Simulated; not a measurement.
Series GaCl2X: PBE-D4/def2-SVP single points on relaxed structures, gas phase. Core potentials for I, no spin–orbit coupling. Binding counts from free atoms in the multiplicity of their measured ground term, without zero-point energy. The structures are stationary points that may keep the symmetry of their start.

| species | atoms | state | geometry | HOMO (eV) | LUMO (eV) | gap (eV) | binding per atom (eV) | point group (within 0.1 Å) |
| --- | --- | --- | --- | --- | --- | --- | --- | --- |
| GaCl2H (GaHCl2) | 4 | singlet | PBE-D4/def2-TZVP | -7.54 | -2.37 | 5.17 | 2.67 | C2v |
| GaCl2F | 4 | singlet | r2SCAN-D4/def2-SVP | -8.06 | -2.88 | 5.17 | 3.20 | C2v |
| GaCl2Br (GaBrCl2) | 4 | singlet | B3LYP-D4/def2-SVP | -7.52 | -3.00 | 4.52 | 2.80 | C2v |
| GaCl2(OH) (GaCl2OH) | 5 | singlet | PBE0-D4/def2-SVP | -7.63 | -2.35 | 5.28 | 3.30 | Cs |
| GaCl2(CCH) (C2HCl2Ga) | 6 | singlet | r2SCAN-D4/def2-SVP | -7.41 | -2.65 | 4.77 | 4.07 | – |
| GaCl2(NH2) (GaNCl2H2) | 6 | singlet | PBE0-D4/def2-SVP | -6.40 | -1.74 | 4.66 | 3.21 | C2v |
| GaCl2Me (CH3Cl2Ga) | 7 | singlet | r2SCAN-D4/def2-SVP | -7.28 | -1.82 | 5.46 | 3.46 | – |
| GaCl2(tBu) (C4H9Cl2Ga) | 16 | singlet | PBE0-D4/def2-SVP | -6.59 | -1.78 | 4.82 | 3.97 | – |

Q: Estimate the rows for GaCl2I (GaICl2) (singlet, PBE0-D4/def2-SVP geometry); GaCl2(CN) (GaCNCl2) (singlet, PBE-D4/def2-SVP geometry); GaCl2(SiH3) (GaSiH3Cl2) (singlet, PBE-D4/def2-SVP geometry).

A: 
```json
{"species": "GaCl2I (GaICl2)", "atoms": "4", "state": "singlet", "geometry": "PBE0-D4/def2-SVP", "HOMO (eV)": "-7.00", "LUMO (eV)": "-2.98", "gap (eV)": "4.01", "binding per atom (eV)": "2.66", "point group (within 0.1 Å)": "C2v"}
{"species": "GaCl2(CN) (GaCNCl2)", "atoms": "5", "state": "singlet", "geometry": "PBE-D4/def2-SVP", "HOMO (eV)": "-8.18", "LUMO (eV)": "-3.32", "gap (eV)": "4.86", "binding per atom (eV)": "4.09", "point group (within 0.1 Å)": "C2v"}
{"species": "GaCl2(SiH3) (GaSiH3Cl2)", "atoms": "7", "state": "singlet", "geometry": "PBE-D4/def2-SVP", "HOMO (eV)": "-7.16", "LUMO (eV)": "-2.66", "gap (eV)": "4.50", "binding per atom (eV)": "2.86", "point group (within 0.1 Å)": "Cs"}
```

The gap (eV) runs from 4.01 (GaCl2I) to 5.46 (GaCl2Me).

Wall time of the runs, where recorded: PBE-D4/def2-SVP single point (12 runs, 4 to 16 atoms), 0.4 to 8 s each; PBE0-D4/def2-TZVP single point (11 runs, 4 to 16 atoms), 1.4 to 24 s each; PBE-D4/def2-TZVP relaxation (4 atoms), 2.1 s; PBE-D4/def2-SVP relaxation (2 runs, 5 to 7 atoms), 3 to 4 s each; B3LYP-D4/def2-SVP relaxation (4 atoms), 6.5 s; r2SCAN-D4/def2-SVP relaxation (3 runs, 4 to 7 atoms), 6.5 to 10 s each; PBE0-D4/def2-SVP relaxation (4 runs, 4 to 16 atoms), 8.5 to 35 s each. They ran on 4 threads of various Arm Neoverse and Intel Xeon processors. Each time covers all that its run computed. The hosts were shared, and the program was a development build.
